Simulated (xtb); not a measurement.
Relaxation of Al2(mu-F)2H4 (intended: bonds 4 Al–F, 4 Al–H; every atom displaced at random, sigma 0.30 A). Method: GFN2-xTB in xtb 6.7.1.

```bash
xtb start.xyz --gfn 2 --chrg 0 --uhf 0 --ohess vtight --cycles 600 --iterations 500
```

```xyz
8

Al     0.212744     0.936509    -1.275720
Al    -0.077428    -1.322843     1.058684
F     -1.197076    -0.070675     0.164353
H     -0.154008     2.619759    -0.219133
H     -0.696413     0.345010    -2.092088
F      1.410269     0.234388    -0.291726
H      0.809843    -0.575412     2.384581
H     -0.307811    -2.166615     0.271024
```

Output:

```
   -------------------------------------------------
          |                Calculation Setup                |
           -------------------------------------------------

          program call               : xtb start.xyz --gfn 2 --chrg 0 --uhf 0 --ohess vtight --cycles 600 --iterations 500
          coordinate file            : start.xyz


molecular fragmentation (1/2 indicates fragments):
11112212
# atoms in fragment 1/2:     5     3
 fragment masses (1/2) :       74.98       21.01
CMA distance (Bohr)    :   2.898
constraining FC (au)   :  0.0500

           -------------------------------------------------
          |                 G F N 2 - x T B                 |
           -------------------------------------------------

        Reference                      10.1021/acs.jctc.8b01176
      * Hamiltonian:
        H0-scaling (s, p, d)           1.850000    2.230000    2.230000
        zeta-weighting                 0.500000
      * Dispersion:
        s8                             2.700000
        a1                             0.520000
        a2                             5.000000
        s9                             5.000000
      * Repulsion:
        kExp                           1.500000    1.000000
        rExp                           1.000000
      * Coulomb:
        alpha                          2.000000
        third order                    shell-resolved
        anisotropic                    true
        a3                             3.000000
        a5                             4.000000
        cn-shift                       1.200000
        cn-exp                         4.000000
        max-rad                        5.000000


          ...................................................
          :                      SETUP                      :
          :.................................................:
          :  # basis functions                  32          :
          :  # atomic orbitals                  30          :
          :  # shells                           14          :
          :  # electrons                        24          :
          :  max. iterations                   500          :
          :  Hamiltonian                  GFN2-xTB          :
          :  restarted?                      false          :
          :  GBSA solvation                  false          :
          :  PC potential                    false          :
          :  electronic temp.          300.0000000     K    :
          :  accuracy                    1.0000000          :
          :  -> integral cutoff          0.2500000E+02      :
          :  -> integral neglect         0.1000000E-07      :
          :  -> SCF convergence          0.1000000E-05 Eh   :
          :  -> wf. convergence          0.1000000E-03 e    :
          :  Broyden damping             0.4000000          :
          :  net charge                          0          :
          :  unpaired electrons                  0          :
          ...................................................

 iter      E             dE          RMSdq      gap      omega  full diag
   1    -13.6631655 -0.136632E+02  0.209E+01    5.10       0.0  T
   2    -13.8104747 -0.147309E+00  0.155E+01    2.92       1.0  T
   3    -13.8176313 -0.715658E-02  0.499E+00    2.17       1.0  T
   4    -13.8263543 -0.872307E-02  0.235E+00    2.64       1.0  T
   5    -13.8290721 -0.271778E-02  0.803E-01    2.58       1.0  T
   6    -13.8292271 -0.154960E-03  0.237E-01    2.57       1.0  T
   7    -13.8292381 -0.110337E-04  0.105E-01    2.60       1.0  T
   8    -13.8292419 -0.381040E-05  0.488E-02    2.59       1.0  T
   9    -13.8292423 -0.440653E-06  0.123E-02    2.60       2.9  T
  10    -13.8292425 -0.169624E-06  0.462E-03    2.59       7.7  T
  11    -13.8292425 -0.479715E-08  0.142E-03    2.59      24.9  T
  12    -13.8292425 -0.139725E-09  0.480E-04    2.59      73.7  T
  13    -13.8292425 -0.958540E-10  0.146E-04    2.59     242.7  T

   *** convergence criteria satisfied after 13 iterations ***

         #    Occupation            Energy/Eh            Energy/eV
      -------------------------------------------------------------
         1        2.0000           -0.8189175             -22.2839
       ...           ...                  ...                  ...
         6        2.0000           -0.5218390             -14.2000
         7        2.0000           -0.5079249             -13.8213
         8        2.0000           -0.5011947             -13.6382
         9        2.0000           -0.4942765             -13.4499
        10        2.0000           -0.4726133             -12.8605
        11        2.0000           -0.4226678             -11.5014
        12        2.0000           -0.3798272             -10.3356 (HOMO)
        13                         -0.2845066              -7.7418 (LUMO)
        14                         -0.2687202              -7.3122
[...]
     5   1 H        0.885    -0.145     7.459     4.275
     6   9 F        1.334    -0.205    11.282     3.969
     7   1 H        0.885    -0.145     7.468     4.277
     8   1 H        0.885    -0.145     7.460     4.275

 Mol. C6AA /au·bohr⁶  :       1285.341579
 Mol. C8AA /au·bohr⁸  :      61416.515481
 Mol. α(0) /au        :         63.837894


Wiberg/Mayer (AO) data.
largest (>0.10) Wiberg bond orders for each atom

 ---------------------------------------------------------------------------
     #   Z sym  total        # sym  WBO       # sym  WBO       # sym  WBO
 ---------------------------------------------------------------------------
     1  13 Al   3.220 --     4 H    0.891     5 H    0.891     6 F    0.669
                             3 F    0.668
     2  13 Al   3.220 --     7 H    0.891     8 H    0.891     3 F    0.669
                             6 F    0.668
     3   9 F    1.404 --     2 Al   0.669     1 Al   0.668
     4   1 H    0.979 --     1 Al   0.891
     5   1 H    0.979 --     1 Al   0.891
     6   9 F    1.404 --     1 Al   0.669     2 Al   0.668
     7   1 H    0.979 --     2 Al   0.891
     8   1 H    0.979 --     2 Al   0.891
 ---------------------------------------------------------------------------

Topologies differ in total number of bonds
Writing topology from bond orders to xtbtopo.mol

molecular dipole:
                 x           y           z       tot (Debye)
 q only:       -0.000      -0.001      -0.001
   full:       -0.000       0.000      -0.000       0.000
molecular quadrupole (traceless):
                xx          xy          yy          xz          yz          zz
 q only:        0.693      -0.502      -0.289      -0.457      -1.548      -0.403
  q+dip:        0.559       0.223      -0.373      -0.122       1.095      -0.187
   full:        5.320      -1.807      -2.675      -2.696      -4.233      -2.645
Molecule has the following symmetry elements: (i) 3*(C2) 3*(sigma)
It seems to be the D2h point group

           -------------------------------------------------
          |                Geometry Summary                 |
           -------------------------------------------------

      molecular mass/u    :       95.9916464
   center of mass at/Å    :        0.0003602       0.0010365       0.0010366
  moments of inertia/u·Å² :        0.5986624E+02   0.1307477E+03   0.1752043E+03
rotational constants/cm⁻¹ :        0.2815883E+00   0.1289326E+00   0.9621702E-01

 * 4 selected distances

     #   Z          #   Z                                           value/Å
     1  13 Al       4   1 H                                       1.5281290 (min)
     1  13 Al       5   1 H                                       1.5282429
     2  13 Al       7   1 H                                       1.5281294
     2  13 Al       8   1 H                                       1.5282450 (max)

 * 1 distinct bonds (by element types)

   Z      Z             #   av. dist./Å        max./Å        min./Å
   1 H   13 Al          4     1.5281866     1.5282450     1.5281290

           -------------------------------------------------
          |               Frequency Printout                |
           -------------------------------------------------
 projected vibrational frequencies (cm⁻¹)
eigval :       -0.00    -0.00    -0.00     0.00     0.00     0.00
eigval :       76.73   239.78   261.02   301.15   344.73   370.65
eigval :      378.18   455.36   463.63   486.70   544.55   670.54
eigval :      726.99   778.05  1857.55  1858.14  1867.34  1885.61
 reduced masses (amu)
   1: 21.86   2: 22.67   3: 21.73   4: 22.15   5: 19.77   6: 20.87   7: 16.14   8: 20.83
   9: 22.70  10:  1.01  11:  3.32  12: 18.15  13:  4.54  14:  6.64  15: 21.31  16: 20.30
  17:  4.07  18:  6.11  19:  2.64  20:  3.69  21:  1.31  22:  1.31  23:  2.38  24:  2.49
 IR intensities (km·mol⁻¹)
   1:  0.00   2:  0.00   3:  0.00   4:  0.00   5:  0.00   6:  0.00   7:  0.17   8:  0.00
   9:  0.00  10:  0.00  11:  0.00  12:  2.99  13:  0.00  14:149.30  15:203.81  16:  0.01
  17:  0.00  18:705.45  19:882.58  20:  0.00  21:  0.10  22: 77.02  23:  0.24  24:905.29
 Raman intensities (Ä⁴*amu⁻¹)
   1:  0.00   2:  0.00   3:  0.00   4:  0.00   5:  0.00   6:  0.00   7:  0.00   8:  0.00
   9:  0.00  10:  0.00  11:  0.00  12:  0.00  13:  0.00  14:  0.00  15:  0.00  16:  0.00
  17:  0.00  18:  0.00  19:  0.00  20:  0.00  21:  0.00  22:  0.00  23:  0.00  24:  0.00
 output can be read by thermo (or use thermo option).
 writing <g98.out> molden fake output.
 recommended (thermochemical) frequency scaling factor: 1.0
           -------------------------------------------------
          |             Thermodynamic Functions             |
           -------------------------------------------------

d2h symmetry found (for desy threshold:  0.10E+00) used in thermo

          ...................................................
          :                      SETUP                      :
          :.................................................:
          :  # frequencies                          18      :
          :  # imaginary freq.                       0      :
          :  linear?                             false      :
          :  only rotor calc.                    false      :
          :  symmetry                              d2h      :
          :  rotational number                       4      :
          :  scaling factor                  1.0000000      :
          :  rotor cutoff                   50.0000000 cm⁻¹ :
          :  imag. cutoff                  -20.0000000 cm⁻¹ :
          :.................................................:

    mode    ω/cm⁻¹     T·S(HO)/kcal·mol⁻¹    T·S(FR)/kcal·mol⁻¹   T·S(vib)
   ------------------------------------------------------------------------
       1     76.73    -1.18453 ( 84.72%)    -0.92916 ( 15.28%)    -1.14551
       2    239.78    -0.53801 ( 99.81%)    -0.59196 (  0.19%)    -0.53811
       3    261.02    -0.49343 ( 99.87%)    -0.56684 (  0.13%)    -0.49352
   ------------------------------------------------------------------------

   temp. (K)  partition function   enthalpy   heat capacity  entropy
                                   cal/mol     cal/K/mol   cal/K/mol   J/K/mol
 298.15  VIB   25.0                 2801.250     19.186     15.665
         ROT  0.224E+05              888.752      2.981     22.884
         INT  0.560E+06             3690.003     22.167     38.549
         TR   0.910E+27             1481.254      4.968     39.578
         TOT                        5171.2568    27.1350    78.1272   326.8842

       T/K    H(0)-H(T)+PV         H(T)/Eh          T*S/Eh         G(T)/Eh
   ------------------------------------------------------------------------
    298.15    0.824092E-02    0.391481E-01    0.371208E-01    0.202740E-02
   ------------------------------------------------------------------------

         :::::::::::::::::::::::::::::::::::::::::::::::::::::
         ::                  THERMODYNAMIC                  ::
         :::::::::::::::::::::::::::::::::::::::::::::::::::::
         :: total free energy         -13.863667248815 Eh   ::
         ::.................................................::
         :: total energy              -13.865694645050 Eh   ::
         :: zero point energy           0.030907225763 Eh   ::
         :: G(RRHO) w/o ZPVE           -0.028879829527 Eh   ::
         :: G(RRHO) contrib.            0.002027396236 Eh   ::
         :::::::::::::::::::::::::::::::::::::::::::::::::::::

optimized geometry written to: xtbopt.xyz


           -------------------------------------------------
          | TOTAL ENERGY              -13.865694645050 Eh   |
          | TOTAL ENTHALPY            -13.826546497087 Eh   |
          | TOTAL FREE ENERGY         -13.863667248815 Eh   |
          | GRADIENT NORM               0.000032754138 Eh/α |
          | HOMO-LUMO GAP               5.701068909763 eV   |
           -------------------------------------------------
```

Outcome: the intended bonds are there; minimum. Another start of this set ends 0.29 kcal/mol lower at this level (bonds 1 Al–Al, 3 Al–F, 5 Al–H; C1). Bonds are judged by distance (1.2 times the sum of covalent radii, 1.32 for bridging hydrogen, 1.5 where pieces are held stiffly; atoms across a flat four-ring of two O, N, S or halogen bridges, and doubly bridged s-block atoms, are not joined).
